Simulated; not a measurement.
Task: Coulomb parameter of the 4d shell of neutral technetium in the model configuration [Kr] 4d6 5s1, as a second difference U = [E(n + 0.25) + E(n - 0.25) - 2 E(n)] / (0.25)^2 with all orbitals relaxed. "Bare": the charge of the atom changes with n. "Screened": the 5s shell takes up the change at fixed total charge, which measures U(4d,4d) + U(5s,5s) - 2 U(4d,5s). Calculated with a radial shooting solver on a logarithmic mesh with Libxc functionals: Dirac Kohn-Sham, BLYP, spin-unpolarised, spherical densities, finite nucleus; open shells are shared between the two j in proportion to 2j + 1; Fermi nuclear charge, rms radius 4.4112 fm. Estimate both.

Result: U(bare) = 8.351 eV, U(screened by 5s) = 1.171 eV. The step up makes a negative ion, whose loosely bound charge lowers the bare value.

Timing: 5 timed runs behind this took 0.17 to 0.18 s of wall time each (median 0.17 s), on one thread (processor not recorded).
